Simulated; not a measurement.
Reactions of CH$_{7}$B$_{2}$ClSi (`CB(Cl)B[SiH3]`).

Calculated with an electronic-structure code (gas phase, PBE0-D4/def2-TZVP geometries, no zero-point term in ΔE). CBS: MP2 limit from def2 TZ/QZ plus the TZ coupled-cluster correction, frozen cores. This one scheme is used for every species. DFT in def2-TZVPP. B3LYP here is the variant with VWN-RPA as its local correlation; programs differ in this. For Ge outer-core shells are correlated without core-valence functions, which leaves a few kJ/mol of doubt a bond. Scalar relativity is left out up to krypton. One conformer a species, not always the lowest.

```
                                                           reaction  CCSD(T)/CBS(def2) (kcal/mol)
            `CB(Cl)B[SiH3]` + `[SiH3]S` → `[SiH3]BS[SiH3]` + `CBCl`                         -24.2
                      `CB(Cl)B[SiH3]` + `BO` → `BOB[SiH3]` + `CBCl`                             ?
`CB(Cl)B[SiH3]` + `BS[CH2][GeH3]` → `BSCB[SiH3]` + `C[B](Cl)[GeH3]`                          -2.3
                        `CB(Cl)B[SiH3]` + H₂O → `OB[SiH3]` + `CBCl`                         -32.2
```

(1) Fill in the missing values. (An estimate is asked.)

Largest T1 diagnostic: 0.015, for `[SiH3]BS[SiH3]`.

Answers

(1) The calculation gave: `CB(Cl)B[SiH3]` + `BO` → `BOB[SiH3]` + `CBCl`: -24.5 kcal/mol.

Wall-clock times of runs on species here (3 to 13 atoms): PBE0-D4/def2-TZVPP single point (11 runs), 0.2 to 3.2 s each; CCSD(T)/def2-TZVPP single point (11 runs), 0.3 s to 2.6 min each. They ran on 2 to 4 threads of various Arm Neoverse and Intel Xeon processors (where recorded). Some hosts were shared, and the program was a development build.
